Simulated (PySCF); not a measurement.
Identify the unknown among the candidates.

| technique | computed result |
| --- | --- |
| UV, strongest line | among the 6 lowest singlet transitions: S5 at 6.40 eV (194 nm, f = 0.211) [TDDFT PBE0/def2-SVPD] |
| UV, first state | lowest singlet excitation: 5.59 eV (222 nm, f = 0.002) [TDDFT PBE0/def2-SVPD] |
| 1H NMR | chemical shifts (computed TMS as zero) by class: 6.15 (1 H), 6.10 (1 H), 5.51 (1 H), 4.89 (1 H), 4.52 (1 H) ppm [GIAO PBE0/pcSseg-1] |
| Rotational structure | rotational constants A, B, C: 1.637, 1.384, 0.801 GHz [GFN2-xTB] |
| Triplet | lowest triplet excitation (Tamm–Dancoff): 3.90 eV [TDA PBE0/def2-SVPD] |
| Polarisability | 85.4 au [PBE0/def2-SVPD] |
| 13C NMR | chemical shifts (computed TMS as zero) by class: 153.6 (1 C), 128.4 (1 C), 101.1 (1 C), 65.2 (1 C), 62.0 (1 C) ppm [GIAO PBE0/pcSseg-1] |
| NMR, other nuclei | isotropic shieldings of nuclei other than C and H, by class: 364 (1 F), 764 (1 Cl), 798 (1 Cl) ppm [GIAO PBE0/pcSseg-1] |

The electronic properties come from PySCF, for the isolated species, density fitting. Levels stand in brackets. One conformer (not necessarily the lowest) at the GFN2-xTB geometry, without solvent, vibrations or thermal averaging. Each NMR value is the plain mean over a class of atoms that symmetry, rotation or inversion makes alike.

**Question.** Which candidate is it?
A. `C=C1[C@@H](F)[C@H](Cl)[C@@H]1Cl`
B. `F/C=C/C(=C/Cl)CCl`
C. `C=CC(=C)C(F)F`
D. `FC1=CCC[C@@H]1F`

**Answer.** A. It is `C=C1[C@@H](F)[C@H](Cl)[C@@H]1Cl`. Numbering: `[CH2:1]=[C:2]1[C@@H:3]([F:4])[C@H:5]([Cl:6])[C@@H:7]1[Cl:8]`. Its formula, C5H5Cl2F, gives 2 degrees of unsaturation: 1 ring and 1 π bond in the structure found. 5 carbons fall into 5 classes; from least to most shielded: fully substituted alkene carbon [C2] (153.6 ppm), terminal =CH2 carbon [C1] (128.4 ppm), sp3 C–F carbon [C3] (101.1 ppm), sp3 C–Cl carbon [C5] (65.2 ppm), sp3 C–Cl carbon [C7] (62.0 ppm). Hydrogen classes from least to most shielded: 1 H on a terminal =CH2 carbon, C1 (6.15 ppm), 1 H on a terminal =CH2 carbon, C1 (6.10 ppm), 1 H on an sp3 C–F carbon, C3 (5.51 ppm), 1 H on an sp3 C–Cl carbon, C7 (4.89 ppm), 1 H on an sp3 C–Cl carbon, C5 (4.52 ppm). The other shieldings belong to: 364 ppm, alkyl fluorine [F4]; 764 ppm, alkyl chlorine [Cl8]; 798 ppm, alkyl chlorine [Cl6]. S1 is mainly HOMO−1→LUMO (weight 0.85); the largest Löwdin shares of the orbital it empties are 0.44 on an alkyl chlorine, 0.27 on an alkyl chlorine, 0.06 on an sp3 C–Cl carbon and 0.06 on the fully substituted alkene carbon, of the orbital it fills 0.24 on the terminal =CH2 carbon, 0.19 on the fully substituted alkene carbon, 0.13 on an alkyl chlorine and 0.09 on an sp3 C–Cl carbon. The optimised geometry has point group C1 and is an asymmetric top.

The others, at the same levels:
- `F/C=C/C(=C/Cl)CCl` fails: its computed 13C shifts are 164.2 (1 C), 141.6 (1 C), 133.1 (1 C), 116.5 (1 C), 43.3 (1 C) ppm, 1H shifts are 7.50 (1 H), 6.20 (1 H), 6.10 (1 H), 4.47 (2 H) ppm and rotational constant A is 1.884 GHz (against 1.637 GHz).
- `C=CC(=C)C(F)F` fails: it has 6 hydrogens where the 1H data count 5; its computed 13C shifts are 148.4 (1 C), 142.4 (1 C), 127.1 (1 C), 123.6 (1 C), 118.6 (1 C) ppm, 1H shifts are 6.66 (1 H), 6.66 (1 H), 6.11 (1 H), 5.72 (1 H), 5.69 (1 H), 5.65 (1 H) ppm and rotational constant A is 3.822 GHz (against 1.637 GHz).
- `FC1=CCC[C@@H]1F` fails: it has 6 hydrogens where the 1H data count 5; its computed 13C shifts are 171.4 (1 C), 118.8 (1 C), 96.9 (1 C), 33.4 (1 C), 28.9 (1 C) ppm, 1H shifts are 5.57 (1 H), 5.51 (1 H), 2.85 (1 H), 2.28 (1 H), 2.21 (1 H), 2.18 (1 H) ppm and lowest singlet excitation is 6.87 eV (180 nm, f = 0.175) (against 5.59 eV).

Each candidate is one conformer, not necessarily the lowest. Dipoles, sizes and rotational constants follow the conformer. The torsions of the flexible species, by atom-mapped SMILES:
- `[F:1]/[CH:2]=[CH:3]/[C:4](=[CH:5]/[Cl:6])[CH2:7][Cl:8]`: C2–C3–C4–C5 -175°, C3–C4–C7–Cl8 -71°
- `[CH2:1]=[CH:2][C:3](=[CH2:4])[CH:5]([F:6])[F:7]`: C1–C2–C3–C4 -177°, C2–C3–C5–F6 174°

The conformers of `FC1=CCC[C@@H]1F` aren't listed.

Timing: 7 timed runs behind this (inputs of 13 atoms) needed 16 to 87 s of wall time each (median 38 s), on one thread of Arm Neoverse N1 (where recorded). For example: PBE0/pcSseg-1 NMR shielding (4 runs), 16 to 65 s each; TDDFT PBE0/def2-SVPD (2 runs), 47 to 87 s each. The times give a sense of scale, and aren't a controlled comparison. Some hosts were shared, so the times are rough.
